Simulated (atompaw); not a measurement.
# Pseudopotential generation for curium (Cm): PAW (atompaw), PBE, scalar-relativistic.

```json
{
  "Element": "curium (Cm)",
  "Generator": "atompaw 4.2.0.5",
  "Type": "PAW",
  "Functional": "PBE",
  "Relativity": "scalar-relativistic",
  "Frozen core": "[Rn] 5f7",
  "Valence charge": "3",
  "Reference configuration": "6d2 7s1 7p0",
  "Partial waves": "7s (bound): rc 3.00 bohr; 7s channel at 2.6 Ry: rc 3.00 bohr; 7p (bound, empty): rc 3.00 bohr; 7p channel at 2.95 Ry: rc 3.00 bohr; 6d (bound): rc 2.85 bohr; 6d channel at 0.25 Ry: rc 3.00 bohr",
  "Local potential": "bessel scheme, radius 2.30 bohr",
  "Core correction": "smooth core density matched at 1.90 bohr",
  "Augmentation charge": "besselshape compensation charge, radius 2.50 bohr; PAW radius 3.00 bohr; waves and projectors: custom polynom gramschmidtortho"
}
```

All-electron outer shells of the reference configuration (PBE, scalar-relativistic, ld1.x):

```json
{"shell": "6p", "level (eV)": "-25.25", "outermost node (bohr)": "0.82", "outermost maximum (bohr)": "1.49"}
{"shell": "5f", "level (eV)": "-6.07", "outermost node (bohr)": "0.40", "outermost maximum (bohr)": "0.91"}
{"shell": "7s", "level (eV)": "-4.27", "outermost node (bohr)": "1.61", "outermost maximum (bohr)": "3.27"}
{"shell": "6d", "level (eV)": "-1.64", "outermost node (bohr)": "0.98", "outermost maximum (bohr)": "2.28"}
{"shell": "7p", "level (eV)": "-1.06", "outermost node (bohr)": "2.07", "outermost maximum (bohr)": "5.01"}
```

What the tests gave:

* Cutoffs needed: 8 Ry and 12 Ry (the cutoffs (Ry, on a coarse ladder) from which the occupation-weighted sum of valence levels, in a spherical-Bessel basis at the reference potential, stays within 10 and 1 mRy of its value at 400 Ry)
* Ghost test: ghost states, extra bound levels that the all-electron valence spectrum of the same l lacks: s at -99.9 eV, p at -24.6 eV; a true bound ghost makes a file unfit for plane-wave use (spherical-Bessel basis up to 400 Ry, 20 bohr box)
* Lowest eigenvalue of the overlap operator: 0.06 (s channel)
* Overlap eigenvalues printed by atompaw (projector basis): 0.00427, 0.0215, 2.28, 9.54, 9.97, 8.81e+03
* Share of each valence orbital outside the PAW sphere: 7s 73 %, 7p 95 %, 6d 50 %

Generation and tests took about 11 s on one core of a shared server CPU.
